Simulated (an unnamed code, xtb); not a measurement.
Two conformers of C3H9GaO

Structure X: `C[CH2][Ga]([CH3])[OH]`, a singlet. Structure Y: `C[CH2][Ga]([CH3])[OH]`, a singlet. Both are isolated molecules in the gas phase, relaxed with B3LYP-D3(BJ)/def2-SVP.

X (Å):

```yaml
atoms:
  - { symbol: C, position_ang: [-2.8633, 0.7238, -1.6073] }
  - { symbol: C, position_ang: [-2.7182, 0.6259, -0.0840] }
  - { symbol: C, position_ang: [0.0290, -1.3509, -1.9685] }
  - { symbol: Ga, position_ang: [-1.4765, -0.2669, -2.6353] }
  - { symbol: O, position_ang: [-1.5445, -0.2303, -4.4400] }
  - { symbol: H, position_ang: [-2.8290, 1.7778, -1.9367] }
  - { symbol: H, position_ang: [-3.8502, 0.3475, -1.9315] }
  - { symbol: H, position_ang: [-2.7757, -0.4182, 0.2657] }
  - { symbol: H, position_ang: [-1.7491, 1.0238, 0.2603] }
  - { symbol: H, position_ang: [-3.5060, 1.1890, 0.4454] }
  - { symbol: H, position_ang: [-0.3352, -2.3518, -1.6820] }
  - { symbol: H, position_ang: [0.7848, -1.4740, -2.7580] }
  - { symbol: H, position_ang: [0.4983, -0.9008, -1.0802] }
  - { symbol: H, position_ang: [-2.2770, 0.2690, -4.8217] }
```

Y (Å):

```
atom    x (Å)    y (Å)    z (Å)
   C  -0.0171  -0.3427  -2.3910
   C   0.1729  -0.1221  -0.8865
   C  -0.3437   2.4710   1.5683
  Ga  -0.3644   1.6797  -0.2359
   O  -0.9939   2.8301  -1.4796
   H   0.5710   0.3753  -2.9868
   H   0.2951  -1.3531  -2.7064
   H  -1.0717  -0.2245  -2.6916
   H  -0.3977  -0.8679  -0.3043
   H   1.2280  -0.2751  -0.5967
   H  -1.3807   2.6241   1.9087
   H   0.1773   1.8421   2.3051
   H   0.1415   3.4589   1.5309
   H  -1.0292   2.4779  -2.3776
```

Question: Which of the two would you expect CCSD(T)/def2-SVP + ΔMP2/def2-TZVPP electronic energies to favour?

Answer: Too close to call at this level: CCSD(T)/def2-SVP + ΔMP2/def2-TZVPP gives E(Y) − E(X) = −0.26 kcal/mol.

The same difference at several levels:

```json
{"level": "B3LYP-D3(BJ)/def2-SVP", "geometry": "B3LYP-D3(BJ)/def2-SVP", "E(Y) − E(X) (kcal/mol)": "−0.38", "departure from the last row (kcal/mol)": "−0.12", "job, with rough time for the two": "optimisation, 3.4 min"}
{"level": "HF/def2-SVP", "geometry": "B3LYP-D3(BJ)/def2-SVP", "E(Y) − E(X) (kcal/mol)": "−0.09", "departure from the last row (kcal/mol)": "+0.17", "job, with rough time for the two": "part of the CCSD(T) run"}
{"level": "MP2/def2-SVP", "geometry": "B3LYP-D3(BJ)/def2-SVP", "E(Y) − E(X) (kcal/mol)": "−0.22", "departure from the last row (kcal/mol)": "+0.04", "job, with rough time for the two": "part of the CCSD(T) run"}
{"level": "CCSD(T)/def2-SVP", "geometry": "B3LYP-D3(BJ)/def2-SVP", "E(Y) − E(X) (kcal/mol)": "−0.27", "departure from the last row (kcal/mol)": "−0.01", "job, with rough time for the two": "single point"}
{"level": "CCSD(T)/def2-SVP + ΔMP2/def2-TZVPP", "geometry": "B3LYP-D3(BJ)/def2-SVP", "E(Y) − E(X) (kcal/mol)": "−0.26", "departure from the last row (kcal/mol)": "", "job, with rough time for the two": "single point, 40 s"}
```

The largest departure from CCSD(T)/def2-SVP + ΔMP2/def2-TZVPP is that of HF/def2-SVP, 0.17 kcal/mol. A small imaginary or near-zero mode remains, so no thermal terms are given. Levels run at GFN2-xTB geometries aren't shown. The last row adds to CCSD(T) the change of the MP2 difference between the two basis sets, here +0.01 kcal/mol.

The correlated steps freeze 13 core orbitals; the filled d shell of Ga is correlated, in a basis made for valence electrons. Programs: unnamed code; the last row on 2 threads of Intel(R) Xeon(R) 6975P-C (Granite Rapids) on a shared host.

Cost: timed runs behind this (inputs of 14 atoms) on 2 threads of Intel Xeon 6975P-C (Granite Rapids). The machines were shared, so the times are rough. The unnamed code was a development build.
